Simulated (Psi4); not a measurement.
C₄H₁₀O, charge -1, doublet, at the geometry of the source list (a state made from the parent by changing its charge; the spin is typed, not shown lowest) (a gas-phase anion, which may not be bound at this level), with bond 7-1 at 1.6 times its length. Base run: Psi4 1.11 with BLYP/STO-3G.

Here is a job for Psi4.
```
memory 2 GB

molecule mol {
-1 2
  C    -0.181300   -1.371700   -0.419200
  C    -0.102800    0.013400    0.233700
  C    -0.602900    1.082400   -0.745100
  C     1.330500    0.317200    0.667300
  O    -0.884300    0.036800    1.421200
  H     0.455500   -1.412800   -1.298400
  H     0.338860   -2.588500    0.709600
  H    -1.203700   -1.594500   -0.721700
  H    -0.576400    2.060000   -0.270400
  H     0.022900    1.105700   -1.632800
  H    -1.627600    0.873000   -1.049400
  H     1.996100    0.317600   -0.190600
  H     1.662900   -0.432400    1.379600
  H     1.367200    1.288900    1.151000
  H    -1.799800   -0.151300    1.188400
}

set basis sto-3g
set reference uks

energy('blyp')
print_variables()
```

Each row names what was changed in the base input (with any setting that the change needs).

| change | ΔE vs base (mEh) | SCF cycles | grid points | basis functions |
|---|---|---|---|---|
| base | 0.000 | 10 | 316735 | 35 |
| guess = modhuckel | 0.000 | 13 | 316735 | 35 |
| dft_pruning_scheme = robust | 0.000 | 10 | 215705 | 35 |
| dft_spherical_points = 194 | 0.004 | 10 | 203653 | 35 |
| dft_basis_tolerance = 1e-8 | 0.000 | 10 | 313680 | 35 |
| cholesky_tolerance = 1e-3 (with scf_type cd) | -1.880 | 10 | 316735 | 35 |
| dft_radial_points = 99 | 0.000 | 10 | 416023 | 35 |
| guess = core | 0.000 | 15 | 316735 | 35 |
| guess = huckel | 0.000 | 15 | 316735 | 35 |
| dft_spherical_points = 110 | 0.034 | 10 | 115573 | 35 |
| d_convergence = 1e-8 | 0.000 | 13 | 316735 | 35 |
| df_basis_scf = def2-universal-jkfit | 0.000 | 10 | 316735 | 35 |
| scf_type = dfdirj+cosx | 0.000 | 11 | 316735 | 35 |

Open shells are given as the SCF converged; they aren't shown to be the lowest states, and a large step between rows can be another state.

A gas-phase anion may not be bound at this level; its values then depend on the basis.
